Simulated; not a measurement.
Reactions of CH$_{5}$NSiTe (`N=C[Te][SiH3]`).

Isolated molecules relaxed with PBE0-D4/def2-TZVP; ΔE leaves out vibrations. CCSD(T)/CBS adds triple-zeta CCSD(T) − MP2 to the extrapolated MP2 energy (def2 sets, frozen cores). This one scheme is used for every species. DFT in def2-TZVPP. def2 core potentials past Kr. For Te outer-core shells are correlated without core-valence functions, which leaves a few kJ/mol of doubt a bond. Each species was taken in one conformer, which may not be the lowest.

| reaction | CCSD(T)/CBS(def2) (kcal/mol) |
| --- | --- |
| `N=C[Te][SiH3]` + CH₃SH → `CSC=N` + `[SiH3][TeH]` | -4.8 |
| `N=C[Te][SiH3]` + `CCl` → `[SiH3][Te]CCl` + `C=N` | 6.1 |
| `N=C[Te][SiH3]` + `C[SiH3]` → `C[SiH2][Te][SiH3]` + `C=N` | ? |
| `N=C[Te][SiH3]` + `C[SiH3]` → `C[SiH2]C=N` + `[SiH3][TeH]` | -1.9 |

Fill in the missing values. (Best estimate.)

The program gave: `N=C[Te][SiH3]` + `C[SiH3]` → `C[SiH2][Te][SiH3]` + `C=N`: -21.6 kcal/mol.

Largest T1 diagnostic: 0.014, for `N=C[Te][SiH3]`.

Wall times of runs on species here: PBE0-D4/def2-TZVP vibrational analysis (9 runs), 7.5 s to 3 min each. They ran on 2 to 4 threads of various Arm Neoverse and Intel Xeon processors (where recorded). Some shared hosts; development build.
